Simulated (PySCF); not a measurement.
Isomers of C4H8FNSi2, one conformer each; single-point electronic energies without zero-point terms and without any empirical dispersion term.

Level: wB97X-D/def2-SVPD in PySCF, non-relativistic, each on one gas-phase PBE0-D3(BJ)/def2-SVP geometry that isn't relaxed in the solvent. The solvent is an IEF-PCM continuum (Bondi radii, 1.10 Å for H, scaled by 1.2). Specific hydrogen bonds and non-electrostatic terms are outside this model.

| isomer | relative energy, gas (kcal/mol) | dipole (D) |
| --- | --- | --- |
| `F[C@@H]1C[Si@@H](C#C)N[SiH2]1` | 0.0 | 2.36 |
| `N#C[Si@@H]1[SiH2]CC[C@H]1F` | 1.7 | 3.14 |
| `N#C[C@@H]1[SiH2][SiH2]C[C@@H]1F` | 5.5 | 5.16 |
| `N#C[C@@H]1C[SiH2][SiH2][C@H]1F` | 13.6 | 2.34 |

Question: How do the relative energies look in chloroform (ε = 4.711)?

Answer: 
```tsv
isomer	relative energy, solvent (kcal/mol)	E(solvent) − E(gas) (kcal/mol)	dipole in solvent (D)
`F[C@@H]1C[Si@@H](C#C)N[SiH2]1`	0.0	-4.2	2.78
`N#C[Si@@H]1[SiH2]CC[C@H]1F`	1.4	-4.6	3.78
`N#C[C@@H]1[SiH2][SiH2]C[C@@H]1F`	3.6	-6.2	6.39
`N#C[C@@H]1C[SiH2][SiH2][C@H]1F`	13.2	-4.6	2.92
```

The order is unchanged. Conformers: `[CH:1]#[C:2][Si@@H:3]1[CH2:4][C@@H:5]([F:6])[SiH2:7][NH:8]1` with C2–Si3–C4–C5 -87°, Si3–C4–C5–F6 -164°, C4–C5–Si7–N8 31°, C5–Si7–N8–Si3 -9°; `[N:1]#[C:2][Si@@H:3]1[SiH2:4][CH2:5][CH2:6][C@H:7]1[F:8]` with C2–Si3–Si4–C5 -108°, Si3–Si4–C5–C6 25°, Si4–C5–C6–C7 -52°, C5–C6–C7–F8 -61°; `[N:1]#[C:2][C@@H:3]1[SiH2:4][SiH2:5][CH2:6][C@@H:7]1[F:8]` with C2–C3–Si4–Si5 -155°, C3–Si4–Si5–C6 2°, Si4–Si5–C6–C7 26°, Si5–C6–C7–F8 62°; `[N:1]#[C:2][C@@H:3]1[CH2:4][SiH2:5][SiH2:6][C@H:7]1[F:8]` with C2–C3–C4–Si5 -70°, C3–C4–Si5–Si6 -26°, C4–Si5–Si6–C7 -1°, Si5–Si6–C7–F8 -88°. `N#C[C@@H]1[SiH2][SiH2]C[C@@H]1F` gains most from the continuum, and it has the largest gas-phase dipole. The gains span 2.0 kcal/mol, the gas-phase energies 13.6 kcal/mol.

Cost: 8 timed runs behind this (TDDFT wB97X-D/def2-SVPD; inputs of 16 atoms) took 32 to 88 s of wall time each (median 49 s), on one thread of Intel Xeon 6975P-C (where recorded). Some hosts were shared with other jobs, which can slow a run.
